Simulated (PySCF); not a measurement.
Level of theory: B3LYP-D3(BJ)/def2-TZVP // TPSS-D3(BJ)/def2-SVP (PySCF). All species are isolated molecules in the gas phase. One relaxed conformer stands for a flexible species; it need not be the lowest. B3LYP has the VWN-RPA correlation part, as in Gaussian. 

Reference species: [Mo(=O)2(CH3)2] (neutral, multiplicity 1).

| Property | Value |
|---|---|
| mean distance from the central atom to its bonded neighbours | 1.907 Å |
| charge on the central atom (Mulliken) | 1.51 e |

Changed species: [Ta(=O)(CH3)3] (M = Ta, oxo; the reference has M = Mo, dioxo).

Task: Predict the effect on the mean distance from the central atom to its bonded neighbours and charge on the central atom (Mulliken).

Result: the mean distance from the central atom to its bonded neighbours increases by 0.156 Å, to 2.063 Å; the charge on the central atom (Mulliken) falls by 0.17 e, to 1.34 e.
